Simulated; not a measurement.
Reactions of `CCSC=O`.

Gas-phase electronic energies from the program, PBE0-D4/def2-TZVP geometries. CCSD(T)/CBS is the MP2 limit (def2-TZVPP, def2-QZVPP) plus CCSD(T) − MP2 in def2-TZVPP, frozen cores. DFT in def2-TZVPP. Elements past krypton have def2 core potentials. For In, Se, Ti outer-core shells are correlated without core-valence functions, which leaves a few kJ/mol of doubt a bond. Scalar relativity is left out up to krypton. Each species was taken in one conformer, which may not be the lowest.

| reaction | CCSD(T)/CBS(def2) (eV) |
| --- | --- |
| `CCSC=O` + `[OH][Ti]([F])([F])[SeH]` → `C[O][Ti]([F])([F])[SeH]` + `CSC=O` | ? |
| `CCSC=O` + `O[SiH2][SiH3]` → `O=CO[SiH2][SiH3]` + `CCS` | -0.10 |
| `CCSC=O` + `CCCC` → `CCCCC=O` + `CCS` | 0.34 |
| `CCSC=O` + `[SH][In]([Cl])[Cl]` → `C[S][In]([Cl])[Cl]` + `CSC=O` | 0.20 |

Q: Fill in the missing values. (Estimate.)

A: Computed: `CCSC=O` + `[OH][Ti]([F])([F])[SeH]` → `C[O][Ti]([F])([F])[SeH]` + `CSC=O`: +0.41 eV.

Largest T1 diagnostic: 0.023, for `[OH][Ti]([F])([F])[SeH]`.

Wall times of runs on species here: PBE0-D4/def2-TZVP vibrational analysis (8 runs), 50 s to 3.1 min each. They ran on 2 to 4 threads of various AMD EPYC, Arm Neoverse and Intel Xeon processors (where recorded). Some shared hosts; development build.
